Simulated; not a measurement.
All-electron atom: F I in [He] 2s1.75 2p5 3p0.25 (fractional occupations, a model configuration).

All-electron calculation, non-relativistic Kohn-Sham, PBE, spin-unpolarised, spherical densities, point nucleus. Program: a radial shooting solver on a logarithmic mesh with Libxc functionals.

Energy parts (eV):
part                     energy
total                 -2703.813
kinetic                2697.044
electron-nucleus      -6444.869
Hartree                1318.204
exchange-correlation   -274.192

Orbitals (lengths in bohr, moments of r in powers of bohr):
1s: occ. 2; eigenvalue (eV) -666.7144; <r^4> 0.004626
2s: occ. 1.75; eigenvalue (eV) -33.2587; <r^4> 2.894
2p: occ. 5; eigenvalue (eV) -14.4492; <r^4> 6.077
3p: occ. 0.25; eigenvalue (eV) -0.5238; <r^4> 38300

The highest occupied level is 3p at -0.524 eV. The density falls to 0.001 e/bohr^3 at r = 3.04 bohr.

The run behind this took 0.11 s of wall time on one thread (processor not recorded).
